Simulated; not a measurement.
The cluster C₁₀⁻. Total charge -1; doublet. Geometry PBE-D4/def2-SVP, that of the neutral singlet; atoms count from 1.

Cartesian coordinates in Å:
```
C 0.4121 -0.1404 2.1351
C -0.9688 1.2111 -1.5355
C -0.2783 0.9065 1.7722
C 0.8308 -1.5973 -0.8977
C -0.3808 0.1300 -1.9714
C -0.9010 1.7311 0.9738
C -1.0669 1.6776 -0.3200
C 1.1564 -1.8194 0.3471
C 0.3018 -0.9815 -1.9200
C 0.8947 -1.1177 1.4165
```

The highest occupied level of the charge -1 doublet lies above zero (up to 0.69 eV). By energy differences its removal costs 0.87 eV (vertical, to the charge 0 singlet, at PBE0-D4/def2-TZVPD); a positive level beside a positive removal energy at the same level points to self-interaction error. The structure comes from a short search, and lower isomers may exist.

(1) Estimate the Mulliken populations from the PBE0/def2-TZVPD orbitals of the program.

(2) Where does the spin sit?

(3) And the Mayer bond orders between bonded heavy atoms (over 0.3)?

Answers

(1) 
| atom | charge (e) | spin (α − β) |
| --- | --- | --- |
| C1 | -0.71 | 0.16 |
| C2 | -0.52 | -0.12 |
| C3 | 0.56 | -0.12 |
| C4 | 0.19 | 0.56 |
| C5 | 0.19 | 0.57 |
| C6 | -0.71 | 0.16 |
| C7 | 0.43 | 0.14 |
| C8 | -0.52 | -0.12 |
| C9 | -0.33 | -0.36 |
| C10 | 0.42 | 0.14 |
Mulliken values and Mayer orders depend strongly on the basis. With diffuse functions, as here, like atoms can get unlike values, and bond orders can come out too low or too high.

(2) Summed by element: C 1.00, of 1 unpaired in all. Largest on single atoms: C5 0.57, C4 0.56, C9 -0.36.

(3) C1–C3 1.26 (1.31 Å); C1–C10 1.13 (1.31 Å); C2–C5 1.17 (1.31 Å); C2–C7 1.55 (1.31 Å); C3–C6 1.25 (1.31 Å); C4–C8 1.17 (1.31 Å); C4–C9 1.41 (1.31 Å); C5–C9 1.41 (1.31 Å); C6–C7 1.13 (1.31 Å); C8–C10 1.55 (1.31 Å).
